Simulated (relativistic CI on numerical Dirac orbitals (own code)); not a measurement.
Line list: Electric-dipole lines, Rn³⁷⁺

Method of calculation: Dirac-Coulomb-Breit CI, KLI orbitals optimised for each configuration, a model potential for QED, unscaled Slater integrals (own radial code, finite nucleus).

CI space (outside the closed core [Ar] 3d10): 4s2.4p6.4d10.4f3, 4s2.4p6.4d9.4f4, 4s2.4p6.4d10.4f2.5s, 4s2.4p5.4d10.4f4, 4s2.4p6.4d10.4f2.5p, 4s2.4p6.4d10.4f.5s2, 4s2.4p6.4d10.4f.5s.5p, 4s.4p6.4d10.4f4, 4s2.4p6.4d10.4f2.5d, 4s2.4p4.4d10.4f5, 4s2.4p6.4d9.4f3.5s, 4s2.4p6.4d10.4f.5p2, 4s2.4p6.4d10.4f.5s.5d, 4s2.4p6.4d9.4f2.5s2, 4s2.4p6.4d10.4f2.5f, 4s2.4p6.4d9.4f3.5p, 4s2.4p6.4d10.4f.5p.5d, 4s2.4p6.4d10.4f2.5g, 4s2.4p6.4d10.4f2.6s, 4p6.4d10.4f5, 4s2.4p6.4d10.4f.5d2, 4s2.4p6.4d10.4f2.6p, 4s2.4p5.4d10.4f2.5s2, 4s2.4p5.4d10.4f3.5s, 4s2.4p6.4d10.4f2.6d, 4s2.4p6.4d10.4f2.6g, 4s2.4p6.4d10.4f2.7s, 4s.4p6.4d10.4f2.5s2, 4p6.4d10.4f4.5s. Levels of other configurations are missing.

```
λ vac (nm)                           Lower                          Upper   A (s⁻¹)  log gf  S velocity/length
    4.1502    4s2.4p6.4d10.4f3 4I°_9/2 [1]  4s2.4p6.4d9.4f4 4G_11/2 [298]  1.98e+11   -0.21               0.66
    4.1603    4s2.4p6.4d10.4f3 4I°_9/2 [1]  4s2.4p6.4d9.4f4 4K_11/2 [289]  1.63e+11   -0.29               0.66
    4.1720    4s2.4p6.4d10.4f3 4I°_9/2 [1]  4s2.4p6.4d9.4f4 4H_11/2 [272]  6.95e+10   -0.66               0.66
    4.1803    4s2.4p6.4d10.4f3 4I°_9/2 [1]  4s2.4p6.4d9.4f4 4G_11/2 [261]  4.40e+10   -0.86               0.65
    4.1980   4s2.4p6.4d10.4f3 4I°_11/2 [3]  4s2.4p6.4d9.4f4 4H_13/2 [357]  6.75e+10   -0.60               0.66
    4.2020   4s2.4p6.4d10.4f3 4I°_11/2 [3]  4s2.4p6.4d9.4f4 2I_13/2 [353]  6.65e+10   -0.61               0.66
    4.2151    4s2.4p6.4d10.4f3 4G°_5/2 [4]   4s2.4p6.4d9.4f4 2G_7/2 [375]  9.83e+10   -0.68               0.66
    4.2325    4s2.4p6.4d10.4f3 2G°_9/2 [5]  4s2.4p6.4d9.4f4 2I_11/2 [381]  1.25e+11   -0.40               0.65
    4.2428   4s2.4p6.4d10.4f3 4I°_11/2 [3]  4s2.4p6.4d9.4f4 2I_13/2 [315]  8.39e+10   -0.50               0.66
    4.2631   4s2.4p6.4d10.4f3 4I°_11/2 [3]  4s2.4p6.4d9.4f4 2I_13/2 [297]  4.06e+10   -0.81               0.64
    4.2676   4s2.4p6.4d10.4f3 4I°_13/2 [6]  4s2.4p6.4d9.4f4 4H_13/2 [357]  3.73e+10   -0.85               0.63
    4.2693    4s2.4p6.4d10.4f3 4I°_9/2 [1]   4s2.4p6.4d9.4f4 4I_9/2 [189]  1.99e+11   -0.26               0.64
    4.2717   4s2.4p6.4d10.4f3 4I°_13/2 [6]  4s2.4p6.4d9.4f4 2I_13/2 [353]  6.77e+10   -0.59               0.65
    4.2737   4s2.4p6.4d10.4f3 4I°_11/2 [3]  4s2.4p6.4d9.4f4 4K_11/2 [289]  6.83e+10   -0.65               0.65
    4.2743   4s2.4p6.4d10.4f3 4I°_11/2 [3]  4s2.4p6.4d9.4f4 2I_13/2 [288]  4.71e+10   -0.74               0.65
    4.2745   4s2.4p6.4d10.4f3 4I°_13/2 [6]  4s2.4p6.4d9.4f4 2K_15/2 [352]  5.15e+10   -0.65               0.65
    4.2750   4s2.4p6.4d10.4f3 4I°_11/2 [3]   4s2.4p6.4d9.4f4 2H_9/2 [286]  4.40e+10   -0.92               0.64
    4.2848   4s2.4p6.4d10.4f3 4I°_11/2 [3]   4s2.4p6.4d9.4f4 2H_9/2 [274]  6.94e+10   -0.72               0.63
    4.2879   4s2.4p6.4d10.4f3 4I°_13/2 [6]  4s2.4p6.4d9.4f4 4I_13/2 [336]  8.07e+10   -0.51               0.64
    4.2944  4s2.4p6.4d10.4f3 2K°_15/2 [10]  4s2.4p6.4d9.4f4 4I_15/2 [382]  4.54e+10   -0.70               0.64
    4.2949    4s2.4p6.4d10.4f3 4I°_9/2 [1]   4s2.4p6.4d9.4f4 4G_7/2 [167]  7.98e+10   -0.75               0.62
    4.3046   4s2.4p6.4d10.4f3 4I°_13/2 [6]  4s2.4p6.4d9.4f4 2H_11/2 [325]  5.08e+10   -0.77               0.62
    4.3053   4s2.4p6.4d10.4f3 4I°_11/2 [3]  4s2.4p6.4d9.4f4 2I_11/2 [253]  4.11e+10   -0.86               0.63
    4.3092  4s2.4p6.4d10.4f3 2K°_15/2 [10]  4s2.4p6.4d9.4f4 4K_17/2 [364]  3.80e+10   -0.72               0.64
    4.3099  4s2.4p6.4d10.4f3 2K°_15/2 [10]  4s2.4p6.4d9.4f4 4I_15/2 [362]  4.56e+10   -0.69               0.66
    4.3144    4s2.4p6.4d10.4f3 4F°_3/2 [2]   4s2.4p6.4d9.4f4 4G_5/2 [229]  6.86e+10   -0.94               0.66
    4.3281   4s2.4p6.4d10.4f3 4I°_11/2 [3]  4s2.4p6.4d9.4f4 2I_11/2 [233]  3.40e+10   -0.94               0.63
    4.3489   4s2.4p6.4d10.4f3 4I°_13/2 [6]  4s2.4p6.4d9.4f4 2K_15/2 [284]  5.36e+10   -0.61               0.63
    4.3887  4s2.4p6.4d10.4f3 2K°_13/2 [15]  4s2.4p6.4d9.4f4 2K_15/2 [341]  1.20e+11   -0.26               0.64
    4.3929  4s2.4p6.4d10.4f3 2L°_15/2 [19]  4s2.4p6.4d9.4f4 2L_17/2 [387]  6.92e+10   -0.44               0.62
```

Terms are leading LS components. Brackets give the number of a level in order of energy, since labels repeat. The list gives strong lines, with weight on those to low levels, among the lowest 400 of 9933 levels, so that lines to higher ones, which can be the strongest, are missing. Levels whose partners in the same complex of configurations lie outside the list can be far off, and so can their lines. Rates are taken at the computed energies, electric ones in the length gauge. A velocity-to-length ratio far from 1 marks an uncertain rate.

At this charge energies of transitions that change n are usually good to better than 1 %, and those within a shell (Δn = 0) to a few per cent. Terms inside the open d or f shell come out 10 to 20 % too wide with unscaled integrals.

LS names give the leading component of a level, which can be under half, so a name can repeat, a term be missing and a line seem to break the LS rules.

Timing: the calculation behind this took 21 s on one thread (processor not recorded).
